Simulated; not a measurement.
Results of a calculation; reference values are marked as such.
The mean radii <r> (bohr) of the occupied orbitals of an atom or ion are listed with their occupations. Code: a radial shooting solver on a logarithmic mesh with Libxc functionals. Model: Dirac Kohn-Sham, B86b exchange with PBE correlation, spin-unpolarised, spherical densities, finite nucleus; Fermi nuclear charge, rms radius of each element as measured or else 0.836 A^(1/3) + 0.57 fm.

| orbital | occ. | <r> |
|---|---|---|
| 1s1/2 | 2 | 0.01070 |
| 2s1/2 | 2 | 0.04394 |
| 2p1/2 | 2 | 0.03454 |
| 2p3/2 | 4 | 0.04705 |
| 3s1/2 | 2 | 0.1157 |
| 3p1/2 | 2 | 0.1074 |
| 3p3/2 | 4 | 0.1297 |
| 3d3/2 | 4 | 0.1108 |
| 3d5/2 | 6 | 0.1171 |
| 4s1/2 | 2 | 0.2487 |
| 4p1/2 | 2 | 0.2446 |
| 4p3/2 | 4 | 0.2859 |
| 4d3/2 | 4 | 0.2780 |
| 4d5/2 | 6 | 0.2894 |
| 4f5/2 | 6 | 0.2695 |
| 4f7/2 | 8 | 0.2749 |
| 5s1/2 | 2 | 0.4974 |
| 5p1/2 | 2 | 0.5080 |
| 5p3/2 | 4 | 0.5919 |
| 5d3/2 | 4 | 0.6344 |
| 5d5/2 | 6 | 0.6612 |
| 6s1/2 | 2 | 1.053 |
| 6p1/2 | 2 | 1.140 |
| 5f5/2 | 6 | 0.8185 |
| 6p3/2 | 4 | 1.375 |
| 5f7/2 | 8 | 0.8398 |
| 6d3/2 | 3 | 1.779 |

Name the element and its charge. Open shells, if any, fill j = l - 1/2 first.

Answer. Z = 107, bohrium, charge +4: Bh4+ in [Rn] 5f14 6d3. The 1s radius gives Z: for a bare nucleus <r> = (2 gamma + 1)/(2Z) with gamma = sqrt(1 - (Z/c)^2), 0.01051 bohr for Z = 107, and screening makes it slightly larger (0.01070 here). The occupations add up to 103, and the charge is Z minus that.

Cost: the run behind this took 0.28 s on one thread (processor not recorded).
